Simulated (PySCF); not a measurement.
NO, charge +1, singlet, at a GFN2-xTB geometry (a state made from the parent by changing its charge).

Here is a job for PySCF.
```python
from pyscf import gto, scf, dft

mol = gto.Mole()
mol.atom = '''
    N    -0.00000000   -0.00000000   -0.56105301
    O     0.00000000    0.00000000    0.49092138
'''
mol.basis = 'cc-pvdz'
mol.charge = 1
mol.verbose = 4
mol.build()

mf = dft.RKS(mol)
mf.xc = 'tpss'
mf.kernel()
```

**Question.** Predict the HOMO-LUMO gap from TPSS/cc-pVDZ (PySCF).

**Answer.** 9.10 eV

**Question.** Predict the nuclear repulsion energy from TPSS/cc-pVDZ.

**Answer.** 28.1698 Eh

**Question.** What total energy does TPSS/cc-pVDZ give?

**Answer.** -129.575081 Ha

**Question.** Estimate the HOMO energy that TPSS/cc-pVDZ returns for this input.

**Answer.** -23.38 eV

**Question.** What is the computed number of basis functions (TPSS/cc-pVDZ)?

**Answer.** 28

**Question.** Estimate the Mulliken (on the basis functions themselves) charges in atom order that TPSS/cc-pVDZ returns for this input.

**Answer.** N1 0.58, O2 0.42
